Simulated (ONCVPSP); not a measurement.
## lawrencium (Lr): one change to an ONCV potential, before and after

```json
{"Element": "Lr", "Generator": "ONCVPSP 4.0.1", "Type": "optimised norm-conserving Vanderbilt (ONCV)", "Functional": "PBE", "Relativity": "scalar-relativistic", "Frozen core": "[Xe] 4f14 5d10", "Valence charge": "25", "Reference configuration": "5f14 6s2 6p6 7s1 7p2", "Partial waves": "6s+7s: rc 2.00 bohr, ncon 4, nbas 8, qcut 6.1 1/bohr, 2 projectors; 6p+7p: rc 2.90 bohr, ncon 3, nbas 7, qcut 5.7 1/bohr, 2 projectors; d scattering state at 0.05 Ha: rc 3.05 bohr, ncon 5, nbas 8, qcut 2.9 1/bohr, 1 projector; 5f: rc 1.30 bohr, ncon 4, nbas 9, qcut 12.8 1/bohr, 2 projectors, debl 3.8 Ha", "Local potential": "polynomial inside 1.05 bohr (lpopt 5, dvloc0 1 Ha)", "Core correction": "none"}
```

In the d channel the program set the typed energies aside and used -0.156 Ha.

Change: d: qcut 1.8.

Cutoffs: the cutoffs (Ha) at which the residual kinetic energy of the hardest occupied pseudo-wave falls to 1 and 0.1 mHa per electron; they do not see the model core or the augmentation charge, which bear on the density cutoff. Errors are all-electron minus pseudo energies relative to the spin-unpolarised reference configuration.

Q: Predict the effect on cutoff, ghosts and configuration errors.

A: The potential gets neither clearly harder nor softer (68 Ha and 75 Ha → 68 Ha and 75 Ha); both files keep a bound ghost (p, s); of the 4 tests that both files solve, the error grows in 1 and shrinks in 0 by more than 15 % and 0.3 meV (median size 4.3 → 6.0 meV).

| quantity | base | changed |
| --- | --- | --- |
| cutoff, loose | 68 Ha | 68 Ha |
| cutoff, tight | 75 Ha | 75 Ha |
| bound ghosts | s, p | s, p |
| GHOST(+) flags under 300 eV | d at 33.4 eV | d at 34.7 eV |
| error for 5f14 6s2 6p6 7s2 7p1, meV [ΔE -4.86 eV] | +3.1 | +3.1 |
| error for 5f14 6s2 6p6 7s2 7p0, meV [ΔE -1.00 eV] | +0.3 | +0.3 |
| error for 5f14 6s2 6p6 7s1 7p0, meV [ΔE 13.82 eV] | -8.9 | -8.9 |
| error for 5f14 6s2 6p6 6d1 7s1 7p1, meV [ΔE -1.18 eV] | +5.6 | +12 |
| s: phases at 2.03 bohr within 0.05 rad from the reference energy up to (Ha; the scan ends near 5) | to the end of the scan | to the end of the scan |
| p: phases at 2.95 bohr within 0.05 rad from the reference energy up to (Ha; the scan ends near 5) | 3.1 | 3.1 |
| d: phases at 3.09 bohr within 0.05 rad from the reference energy up to (Ha; the scan ends near 5) | 0.9 | 0.7 |
| f: phases at 1.32 bohr within 0.05 rad from the reference energy up to (Ha; the scan ends near 5) | to the end of the scan | to the end of the scan |

 A true bound ghost makes a file unfit for plane-wave use even where its test errors are small: the radial tests pick states by their node count and pass the ghost by.

Time and hardware: of two timed runs behind this, the shorter took 8.9 s of wall time and the longer 9 s, on one thread (processor not recorded).
